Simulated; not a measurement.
C2H7SSb can be A, `C[CH2][SbH][SH]`, or B, `[CH3][Sb]([CH3])[SH]`.

Calculated with an electronic-structure code (gas phase, PBE0-D4/def2-TZVP geometries, no zero-point term in ΔE). CBS: MP2 limit from def2 TZ/QZ plus the TZ coupled-cluster correction, frozen cores. DFT in def2-TZVPP. B3LYP here is the variant with VWN-RPA as its local correlation; programs differ in this. Elements past krypton have def2 core potentials. For Sb outer-core shells are correlated without core-valence functions, which leaves a few kJ/mol of doubt a bond. One conformer a species, not always the lowest.

A:

Z-matrix (Å, degrees):
```
C
C 1 1.518
H 1 1.094 2 112.0
H 1 1.094 2 111.2 3 -119.8
H 1 1.093 2 111.6 3 120.5
Sb 2 2.167 1 111.9 3 -58.8
H 2 1.091 1 112.0 3 -179.1
H 2 1.092 1 111.7 3 60.2
S 6 2.429 2 96.5 1 -160.6
H 6 1.714 2 92.3 1 -67.3
H 9 1.342 6 93.8 2 -122.9
```

B:

```xyz
11

C     1.275   -0.211   -1.091
Sb   -0.776   -0.571   -0.550
C    -0.388   -0.508    1.566
S    -1.452    1.761   -0.714
H     1.868   -1.099   -0.864
H     1.664    0.640   -0.531
H     1.336   -0.002   -2.159
H     0.199    0.378    1.810
H    -1.334   -0.479    2.106
H     0.165   -1.404    1.856
H    -2.556    1.494   -1.428
```

Which is lower in electronic energy at CCSD(T)/CBS, and by how much? (An estimate is asked.)

The program gave: B, by 9.5 kcal/mol.

Give E(B) − E(A) in kcal/mol with MP2/def2-TZVPP, CCSD(T)/def2-TZVPP, ωB97M-V, r2SCAN-D4, B3LYP, B2PLYP, PBE-D4. (Estimate.)

The program gave: MP2/def2-TZVPP -9.6, CCSD(T)/def2-TZVPP -8.5, ωB97M-V -8.6, r2SCAN-D4 -8.8, B3LYP -8.0, B2PLYP -8.6, PBE-D4 -8.2. None reverses the order clearly.

Largest T1 diagnostic: 0.012.

In def2-TZVPP, CCSD(T) changes the Hartree–Fock value by −1.3 kcal/mol (the triples alone add −0.3 kcal/mol) and MP2 changes it by −2.5 kcal/mol.

Wall-clock times of runs on species here (11 atoms): PBE-D4/def2-TZVPP single point (2 runs), 2.7 s each; PBE0-D4/def2-TZVPP single point (2 runs), 3.4 to 3.5 s each; r2SCAN-D4/def2-TZVPP single point (2 runs), 5.5 to 6 s each; wB97M-V/def2-TZVPP single point (2 runs), 13 to 14 s each; PBE0-D4/def2-TZVP relaxation (2 runs), 30 to 34 s each; CCSD(T)/def2-TZVPP single point (2 runs), 3.7 to 3.8 min each. They ran on 4 threads of Arm Neoverse V1. The hosts were shared, so the times are rough. The program was a development build.
